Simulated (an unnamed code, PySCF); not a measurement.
This PySCF input computes a B3LYP/def2-TZVPD energy for triplet NaOH, a loosely bound Na···OH pair (the ground state of NaOH is a singlet):

```python
from pyscf import gto, scf, dft

mol = gto.M(
    atom='''
    Na   -0.94533733   -0.37410491   -0.72509004
    O     1.15903644    0.34829250    0.88122968
    H     1.12641913    1.32881402    0.92615296
    ''',
    basis='def2-tzvpd',
    charge=0,
    spin=2,
    verbose=4,
)

mf = dft.UKS(mol, xc='b3lyp').density_fit(auxbasis='def2-universal-jkfit')
mf.grids.level = 3
mf.conv_tol = 1e-9
mf.max_cycle = 100
mf.max_memory = 1500
mf.kernel()
if not mf.converged:
    mf = mf.newton()
    mf.kernel(mf.make_rdm1())
for _ in range(2):
    mo, _, stable, _ = mf.stability(return_status=True)
    if stable:
        break
    mf.kernel(mf.make_rdm1(mo, mf.mo_occ))
mf.analyze()
```

Write the same calculation for the unnamed code and say what it gives.


Unnamed-code input:
```yaml
crystal:
  periodic: [false, false, false]
  atoms:
    - {symbol: Na, position_ang: [-0.94533733, -0.37410491, -0.72509004]}
    - {symbol: O, position_ang: [1.15903644, 0.34829250, 0.88122968]}
    - {symbol: H, position_ang: [1.12641913, 1.32881402, 0.92615296]}
basis:
  gaussian:
    orbitals: def2-TZVPD
hamiltonian:
  xc: {name: B3LYP}
magnetization: {spin_polarized: true, initial_magnetization: 2}
output: {forces: true}
```
It gives -238.06531 Eh, and PySCF -238.06535 Eh, a difference of 0.04 mEh, from the treatment of integrals and grids.
